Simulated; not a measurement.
Gas-phase electronic energies from the program, PBE0-D4/def2-TZVP geometries. CBS: MP2 limit from def2 TZ/QZ plus the TZ coupled-cluster correction, frozen cores. This one scheme is used for every species. DFT in def2-TZVPP. B3LYP here is the variant with VWN-RPA as its local correlation; programs differ in this. One conformer a species, not always the lowest.

Reaction (ligand exchange at the Al–S bond): `B[S][AlH2]` + `N[Si]1(Cl)CO1` → `[AlH2][NH][Si]1(Cl)CO1` + `BS`

`B[S][AlH2]`:

Cartesian coordinates in Å:
```
B -1.053 -0.909 -0.670
S -0.779 0.856 -0.697
Al 0.990 0.969 0.614
H -0.347 -1.641 -0.044
H -1.973 -1.328 -1.303
H 1.580 -0.358 1.231
H 1.584 2.411 0.869
```

`N[Si]1(Cl)CO1`:

Z-matrix (Å, degrees):
```
Si
Cl 1 2.034
C 1 1.791 2 120.2
N 1 1.678 2 107.0 3 159.9
O 1 1.632 2 119.4 3 -61.1
H 3 1.088 1 123.2 2 158.0
H 3 1.088 1 122.7 2 -8.4
H 4 1.005 1 122.9 2 170.6
H 4 1.004 1 122.9 2 -10.7
```

`[AlH2][NH][Si]1(Cl)CO1`:

```xyz
11

Al    0.106   -0.406   -2.509
N     0.081    0.363   -0.884
Si    0.211   -0.218    0.698
Cl    0.711   -2.187    0.627
C    -0.518    0.461    2.188
O     0.933    0.705    1.839
H     0.202   -1.971   -2.646
H     0.001    0.609   -3.717
H    -0.013    1.374   -0.902
H    -0.624   -0.118    3.103
H    -1.090    1.387    2.202
```

`BS`:

```xyz
5

B    -0.323    0.478   -0.054
S     0.679   -0.837   -0.671
H    -0.733    1.245   -0.869
H    -0.566    0.582    1.107
H     0.944   -1.467    0.487
```

(1) Is it downhill or uphill in electronic energy at CCSD(T)/CBS, and by how much? (An estimate is asked.)

(2) What do these levels give: PBE-D4, PBE0-D4, ωB97X-V, ωB97M-V, PBE, B3LYP, MP2/def2-TZVPP, CCSD(T)/def2-TZVPP, HF/def2-QZVPP, SCS-MP2/def2-QZVPP, HF/CBS(def2), MP2/CBS(def2)? (An estimate is asked.)

Largest T1 diagnostic among the species: 0.015.

Answers

(1) The calculation gave: Nearly level: ΔE = -0.7 kcal/mol.

(2) The program gave: PBE-D4 -0.3, PBE0-D4 0.3, ωB97X-V -0.9, ωB97M-V -1.1, PBE 0.1, B3LYP -1.0, MP2/def2-TZVPP -1.2, CCSD(T)/def2-TZVPP -1.8, HF/def2-QZVPP -0.2, SCS-MP2/def2-QZVPP -1.0, HF/CBS(def2) -0.2, MP2/CBS(def2) 0.0 kcal/mol.

In def2-TZVPP, CCSD(T) changes the Hartree–Fock value by −1.8 kcal/mol (the triples alone add −0.2 kcal/mol) and MP2 changes it by −1.1 kcal/mol.

Wall-clock times of runs on species here (5 to 11 atoms): PBE-D4/def2-TZVPP single point (4 runs), 0.66 to 3 s each on 2 to 4 threads; B97M-V/def2-TZVPP single point (2 runs), 1.9 to 8.5 s each on 2 threads; wB97M-V/def2-TZVPP single point (4 runs), 2.1 to 14 s each on 2 to 4 threads; MP2/def2-QZVPP single point (3 runs), 9.5 to 25 s each on 2 to 4 threads; PBE0-D4/def2-TZVP relaxation (4 runs), 4.1 to 57 s each on 2 to 4 threads; CCSD(T)/def2-TZVPP single point (4 runs), 1.5 s to 3.9 min each on 2 to 4 threads. They ran on various AMD EPYC and Arm Neoverse processors. The hosts were shared, and the program was a development build.
